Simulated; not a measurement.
Basis sets compared for Cu(py)(CF3) (C₆H₅CuF₃N). Charge 0, multiplicity 1. Geometry PBE-D4/def2-SVP. The program on 2 threads of AMD EPYC 7R13 on a shared host and a share (18 GiB) of an NVIDIA H100 80GB HBM3; times are rough, and most runs start from earlier orbitals.

```
atom   x (Å)   y (Å)   z (Å)
 Cu1   1.583  -0.750  -0.555
  N2  -0.070   0.037   0.025
  C3  -0.094   0.922   1.052
  C4  -1.277   1.514   1.503
  C5  -2.487   1.184   0.873
  C6  -2.463   0.269  -0.189
  C7  -1.239  -0.281  -0.583
  H8   0.876   1.154   1.518
  H9  -1.244   2.226   2.340
 H10  -3.434   1.634   1.206
 H11  -3.383  -0.022  -0.715
 H12  -1.176  -1.003  -1.412
 C13   3.245  -1.548  -1.140
 F14   3.910  -0.814  -2.098
 F15   3.092  -2.799  -1.697
 F16   4.164  -1.722  -0.127
```

The restricted singlet is unstable towards broken spin symmetry in Hartree–Fock (as tested in another run); at PBE-D4/def2-SVP, PBE-D4/def2-TZVP, PBE0-D4/def2-SVP, PBE0-D4/def2-TZVP this wasn't settled.

Binding counts from free atoms (Cu doublet, N quartet, C triplet, H doublet, F doublet) in the same basis, without a counterpoise term.

| level | functions | energy (Eh) | HOMO (eV) | LUMO (eV) | binding per atom (eV) | wall time |
| --- | --- | --- | --- | --- | --- | --- |
| PBE-D4/def2-SVP | 196 | -2224.9393 | -4.64 | -3.12 | 4.89 | 4.2 s |
| PBE0-D4/def2-SVP | 196 | -2224.9496 | -5.86 | -2.36 | 4.71 | 6.5 s |

Task: Estimate the rows for PBE-D4/def2-TZVP, PBE0-D4/def2-TZVP (with forces).

Result: 
```
                          level  functions  energy (Eh)  HOMO (eV)  LUMO (eV)  binding per atom (eV)  wall time
               PBE-D4/def2-TZVP        385   -2225.8708      -5.02      -3.24                   4.78      4.3 s
PBE0-D4/def2-TZVP (with forces)        385   -2225.8666      -6.19      -2.42                   4.61      3.4 s
```
